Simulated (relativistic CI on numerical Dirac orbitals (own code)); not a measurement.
# Inner-shell lines of Sg70+

Calculated at this level of theory: Dirac-Coulomb-Breit CI, orbitals from a KLI potential per configuration, a model potential for QED, unscaled Slater integrals (own radial code, finite nucleus).

Configuration list (outside the closed core 1s2 2s2 3s2 3p6 3d10 4s2 4p6): 2p6, 2p5 4d, 2p5 5s, 2p5 5d. Levels of other configurations are missing.

The table holds the strongest lines. The upper levels have an inner-shell vacancy. Auger decay, open to those above the ionisation limit, is not computed, and radiative decays to configurations outside the model are missing too. Absolute energies can be off by a few tenths of a per cent, so close lines can change order. LS names give the leading component, which can be well under half, for lower levels too. Brackets number the levels in order of energy.

| λ (Å) | Upper | Lower | A (s⁻¹) | gA (s⁻¹) |
| --- | --- | --- | --- | --- |
| 0.531081 | 2p5 4d 3P°_1 [4] | 2p6 1S_0 [1] | 2.08e+14 | 6.25e+14 |
| 0.527834 | 2p5 4d 1P°_1 [9] | 2p6 1S_0 [1] | 2.92e+15 | 8.77e+15 |
| 0.499519 | 2p5 5s 1P°_1 [11] | 2p6 1S_0 [1] | 1.07e+14 | 3.21e+14 |
| 0.488766 | 2p5 5d 3P°_1 [14] | 2p6 1S_0 [1] | 9.29e+13 | 2.79e+14 |
| 0.487482 | 2p5 5d 1P°_1 [19] | 2p6 1S_0 [1] | 1.33e+15 | 3.99e+15 |
| 0.396857 | 2p5 4d 3D°_1 [21] | 2p6 1S_0 [1] | 2.27e+15 | 6.82e+15 |
| 0.379047 | 2p5 5s 3P°_1 [25] | 2p6 1S_0 [1] | 3.08e+13 | 9.25e+13 |
| 0.372768 | 2p5 5d 3D°_1 [27] | 2p6 1S_0 [1] | 1.05e+15 | 3.16e+15 |

Time and hardware: the run behind this needed 0.36 s of wall time on one thread (processor not recorded).
